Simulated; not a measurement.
All-electron atom: neutral neptunium in [Rn] 5f4 6d1 7s2.

All-electron calculation, Dirac Kohn-Sham, PBE, spin-unpolarised, spherical densities, finite nucleus; open shells are shared between the two j in proportion to 2j + 1; Fermi nuclear charge, rms radius 5.7436 fm. Program: a radial shooting solver on a logarithmic mesh with Libxc functionals.

Energy parts (eV):
total: -785320.58
kinetic: 965927.13
electron-nucleus: -2030400.29
Hartree: 292433.38
exchange-correlation: -13280.79

Orbitals (lengths in bohr, moments of r in powers of bohr; <r^-3> diverges for s and p1/2; r(90%) holds 90 % of the orbital's charge):
[
 {"orbital": "1s1/2", "occ.": "2", "eigenvalue (eV)": "-118735.2", "<r^4>": "1.853e-07", "r(90%)": "0.0249", "<r^-3>": "-", "small-component weight": "1.30e-01"},
 {"orbital": "2s1/2", "occ.": "2", "eigenvalue (eV)": "-22269.06", "<r^4>": "0.00002500", "r(90%)": "0.0881", "<r^-3>": "-", "small-component weight": "3.08e-02"},
 {"orbital": "2p1/2", "occ.": "2", "eigenvalue (eV)": "-21505.02", "<r^4>": "0.00001422", "r(90%)": "0.0762", "<r^-3>": "-", "small-component weight": "3.10e-02"},
 {"orbital": "2p3/2", "occ.": "4", "eigenvalue (eV)": "-17466.43", "<r^4>": "0.00002735", "r(90%)": "0.0899", "<r^-3>": "36750", "small-component weight": "2.61e-02"},
 {"orbital": "3s1/2", "occ.": "2", "eigenvalue (eV)": "-5642.414", "<r^4>": "0.0008884", "r(90%)": "0.214", "<r^-3>": "-", "small-component weight": "1.06e-02"},
 {"orbital": "3p1/2", "occ.": "2", "eigenvalue (eV)": "-5289.440", "<r^4>": "0.0007507", "r(90%)": "0.206", "<r^-3>": "-", "small-component weight": "1.06e-02"},
 {"orbital": "3p3/2", "occ.": "4", "eigenvalue (eV)": "-4356.309", "<r^4>": "0.001208", "r(90%)": "0.232", "<r^-3>": "9159", "small-component weight": "9.13e-03"},
 {"orbital": "3d3/2", "occ.": "4", "eigenvalue (eV)": "-3790.581", "<r^4>": "0.0007627", "r(90%)": "0.207", "<r^-3>": "1632", "small-component weight": "9.02e-03"},
 {"orbital": "3d5/2", "occ.": "6", "eigenvalue (eV)": "-3602.320", "<r^4>": "0.0008736", "r(90%)": "0.214", "<r^-3>": "1248", "small-component weight": "8.66e-03"},
 {"orbital": "4s1/2", "occ.": "2", "eigenvalue (eV)": "-1447.773", "<r^4>": "0.01794", "r(90%)": "0.451", "<r^-3>": "-", "small-component weight": "3.86e-03"},
 {"orbital": "4p1/2", "occ.": "2", "eigenvalue (eV)": "-1287.132", "<r^4>": "0.01819", "r(90%)": "0.453", "<r^-3>": "-", "small-component weight": "3.76e-03"},
 {"orbital": "4p3/2", "occ.": "4", "eigenvalue (eV)": "-1042.534", "<r^4>": "0.02800", "r(90%)": "0.504", "<r^-3>": "2430", "small-component weight": "3.21e-03"},
 {"orbital": "4d3/2", "occ.": "4", "eigenvalue (eV)": "-784.9870", "<r^4>": "0.02922", "r(90%)": "0.512", "<r^-3>": "407.0", "small-component weight": "3.00e-03"},
 {"orbital": "4d5/2", "occ.": "6", "eigenvalue (eV)": "-740.1307", "<r^4>": "0.03290", "r(90%)": "0.527", "<r^-3>": "302.8", "small-component weight": "2.86e-03"},
 {"orbital": "4f5/2", "occ.": "6", "eigenvalue (eV)": "-401.5335", "<r^4>": "0.03448", "r(90%)": "0.534", "<r^-3>": "75.20", "small-component weight": "2.52e-03"},
 {"orbital": "4f7/2", "occ.": "8", "eigenvalue (eV)": "-389.7340", "<r^4>": "0.03652", "r(90%)": "0.542", "<r^-3>": "70.28", "small-component weight": "2.47e-03"},
 {"orbital": "5s1/2", "occ.": "2", "eigenvalue (eV)": "-323.8572", "<r^4>": "0.3202", "r(90%)": "0.923", "<r^-3>": "-", "small-component weight": "1.25e-03"},
 {"orbital": "5p1/2", "occ.": "2", "eigenvalue (eV)": "-260.8136", "<r^4>": "0.3825", "r(90%)": "0.966", "<r^-3>": "-", "small-component weight": "1.16e-03"},
 {"orbital": "5p3/2", "occ.": "4", "eigenvalue (eV)": "-202.1701", "<r^4>": "0.5941", "r(90%)": "1.08", "<r^-3>": "580.4", "small-component weight": "9.67e-04"},
 {"orbital": "5d3/2", "occ.": "4", "eigenvalue (eV)": "-109.3755", "<r^4>": "0.9997", "r(90%)": "1.23", "<r^-3>": "80.71", "small-component weight": "7.72e-04"},
 {"orbital": "5d5/2", "occ.": "6", "eigenvalue (eV)": "-100.6411", "<r^4>": "1.141", "r(90%)": "1.27", "<r^-3>": "59.17", "small-component weight": "7.29e-04"},
 {"orbital": "6s1/2", "occ.": "2", "eigenvalue (eV)": "-49.5787", "<r^4>": "7.724", "r(90%)": "2.05", "<r^-3>": "-", "small-component weight": "3.06e-04"},
 {"orbital": "6p1/2", "occ.": "2", "eigenvalue (eV)": "-31.2292", "<r^4>": "12.67", "r(90%)": "2.32", "<r^-3>": "-", "small-component weight": "2.44e-04"},
 {"orbital": "6p3/2", "occ.": "4", "eigenvalue (eV)": "-21.6546", "<r^4>": "22.82", "r(90%)": "2.69", "<r^-3>": "90.08", "small-component weight": "1.84e-04"},
 {"orbital": "5f5/2", "occ.": "1.71429", "eigenvalue (eV)": "-4.7073", "<r^4>": "14.56", "r(90%)": "2.27", "<r^-3>": "6.528", "small-component weight": "3.27e-04"},
 {"orbital": "7s1/2", "occ.": "2", "eigenvalue (eV)": "-4.3057", "<r^4>": "515.5", "r(90%)": "5.88", "<r^-3>": "-", "small-component weight": "3.68e-05"},
 {"orbital": "5f7/2", "occ.": "2.28571", "eigenvalue (eV)": "-3.7433", "<r^4>": "18.03", "r(90%)": "2.36", "<r^-3>": "5.890", "small-component weight": "3.10e-04"},
 {"orbital": "6d3/2", "occ.": "0.4", "eigenvalue (eV)": "-2.5977", "<r^4>": "276.1", "r(90%)": "4.96", "<r^-3>": "5.050", "small-component weight": "6.54e-05"},
 {"orbital": "6d5/2", "occ.": "0.6", "eigenvalue (eV)": "-2.0819", "<r^4>": "384.4", "r(90%)": "5.38", "<r^-3>": "3.345", "small-component weight": "5.62e-05"},
 {"orbital": "7p1/2", "occ.": "0", "eigenvalue (eV)": "-1.5998", "<r^4>": "1826", "r(90%)": "8.07", "<r^-3>": "-", "small-component weight": "1.92e-05"},
 {"orbital": "7p3/2", "occ.": "0", "eigenvalue (eV)": "-1.0128", "<r^4>": "3662", "r(90%)": "9.58", "<r^-3>": "5.362", "small-component weight": "1.35e-05"}
]

The highest occupied level is 6d5/2 at -2.082 eV. The electron density at the nucleus is 6.755e+06 e/bohr^3. For comparison, the ionisation energy in NIST's Atomic Spectra Database is 6.266 eV (measured). In exact Kohn-Sham theory the highest level is minus the ionisation energy, but local and semilocal functionals leave it too shallow, through self-interaction and a potential that decays too fast; potentials with the right tail come closer. Summed over all electrons, <r^2> = 103.3 bohr^2, which gives a Langevin (diamagnetic) susceptibility term of -81.8 x 10^-6 cm^3/mol.

Beside tabulated values, note that spin-unpolarised runs miss the spin-polarisation part of the exchange energy of open shells.

The run behind this needed 0.21 s on one thread (processor not recorded).
